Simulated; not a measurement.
Consider the redistribution: `[NH2][GaH][CH]=O` + `O[SiH2][SiH2]O[SiH3]` → `[NH2][GaH][SiH3]` + `O=CO[SiH2][SiH2]O`.

Isolated molecules relaxed with PBE0-D4/def2-TZVP; ΔE leaves out vibrations. CCSD(T)/CBS adds triple-zeta CCSD(T) − MP2 to the extrapolated MP2 energy (def2 sets, frozen cores). For Ga outer-core shells are correlated without core-valence functions, which leaves a few kJ/mol of doubt a bond. Scalar relativity is left out up to krypton. Each species was taken in one conformer, which may not be the lowest.

`[NH2][GaH][CH]=O`:

Z-matrix (Å, degrees):
```
N
Ga 1 1.805
H 1 1.007 2 121.4
H 1 1.005 2 125.9 3 179.7
C 2 2.031 1 110.0 3 0.2
H 2 1.561 1 121.0 3 -180.0
O 5 1.206 2 119.0 1 -0.2
H 5 1.118 2 122.4 1 179.8
```

`O[SiH2][SiH2]O[SiH3]`:

Cartesian coordinates in Å:
```
O -1.709 1.509 -0.176
Si -1.739 0.216 0.856
Si 0.443 -0.520 1.353
O 1.270 -0.784 -0.050
Si 1.551 -0.197 -1.544
H -1.340 1.360 -1.049
H -2.425 0.687 2.086
H -2.524 -0.916 0.280
H 1.176 0.493 2.163
H 0.427 -1.798 2.115
H 0.269 0.267 -2.155
H 2.117 -1.275 -2.386
H 2.485 0.956 -1.493
```

`[NH2][GaH][SiH3]`:

Z-matrix (Å, degrees):
```
Si
Ga 1 2.403
H 1 1.490 2 111.0
H 1 1.490 2 111.8 3 -120.4
H 1 1.490 2 111.0 3 119.2
N 2 1.817 1 117.0 3 120.3
H 2 1.567 1 127.6 3 -59.7
H 6 1.006 2 124.0 1 -0.0
H 6 1.006 2 124.1 1 -180.0
```

`O=CO[SiH2][SiH2]O`:

Z-matrix (Å, degrees):
```
Si
Si 1 2.351
O 1 1.720 2 111.9
H 1 1.483 2 114.3 3 -114.9
H 1 1.486 2 112.6 3 119.7
O 2 1.642 1 111.2 3 -75.1
H 2 1.485 1 108.9 3 166.7
H 2 1.492 1 107.6 3 49.3
C 3 1.316 1 119.9 2 45.3
H 6 0.964 2 112.6 1 42.2
O 9 1.205 3 125.1 1 -1.9
H 9 1.099 3 111.8 1 178.2
```

| level | ΔE (kJ/mol) |
| --- | --- |
| CCSD/def2-TZVPP | 15.7 |
| SCS-MP2/def2-QZVPP | 26.5 |

What does CCSD(T)/CBS give? (Best estimate.)

Computed: +13.4 kJ/mol. The listed levels differ from it by 2.3, 13.1 kJ/mol.

Largest T1 diagnostic among the species: 0.016.

In def2-TZVPP, CCSD(T) changes the Hartree–Fock value by −15.3 kJ/mol (the triples alone add −4.9 kJ/mol) and MP2 changes it by −10.2 kJ/mol. From PBE to PBE0 (25 % exact exchange), in def2-TZVPP and without D4, ΔE moves by +5.6 kJ/mol.

CCSD(T)/CBS has its own doubt, a few kJ/mol and more with outer-core shells, so smaller differences from it don't rank the levels.

Wall times of runs on species here (8 to 13 atoms): PBE0-D4/def2-TZVPP single point (4 runs), 2.1 to 4.9 s each on 2 to 4 threads, plus one NVIDIA H100 GPU for one of the runs; MP2/def2-QZVPP single point (4 runs), 3.3 to 45 s each on 2 to 4 threads, plus one NVIDIA H100 GPU for one of the runs; CCSD(T)/def2-TZVPP single point (4 runs), 4.2 s to 6 min each on 2 to 4 threads, plus one NVIDIA H100 GPU for one of the runs; PBE0-D4/def2-TZVP vibrational analysis (3 runs), 93 s to 4 min each on 2 to 4 threads. They ran on various AMD EPYC, Arm Neoverse and Intel Xeon processors. The hosts and some GPUs were shared with other jobs. The program was a development build.
